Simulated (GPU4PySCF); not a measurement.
C₇H₁₈O₃Si, SMILES CCO[Si](C)(OCC)OCC.

Geometry: r2SCAN-D4/def2-TZVP. The isomer is the one that the SMILES or the coordinates give; other isomers of the formula were not compared. Other conformers were not sampled.

Two levels are set side by side: PBE/def2-TZVPD (GPU4PySCF) and ωB97M-V/def2-TZVPD (GPU4PySCF). Same geometry, gas phase. Differences are taken from unrounded values.

```tsv
quantity	ωB97M-V
orbital gap (eV)	11.28
highest occupied level (eV)	-10.32
lowest empty level (eV)	0.95
dipole moment (D)	1.18
mean polarisability (bohr³)	123.1
```

Q: What does PBE give, and how far is it from ωB97M-V? (Estimate from the structure and the level; the computed values follow.)

A: 
```tsv
quantity	PBE	PBE minus ωB97M-V
orbital gap (eV)	5.98	-5.30
highest occupied level (eV)	-6.41	3.92
lowest empty level (eV)	-0.43	-1.38
dipole moment (D)	1.09	-0.09
mean polarisability (bohr³)	129.2	6.1
```

Without exact exchange PBE keeps part of each electron's self-repulsion, which lifts occupied levels and narrows the gap. PBE's more diffuse valence density responds more strongly to a field. Differences between two approximate levels are no errors against the true value.
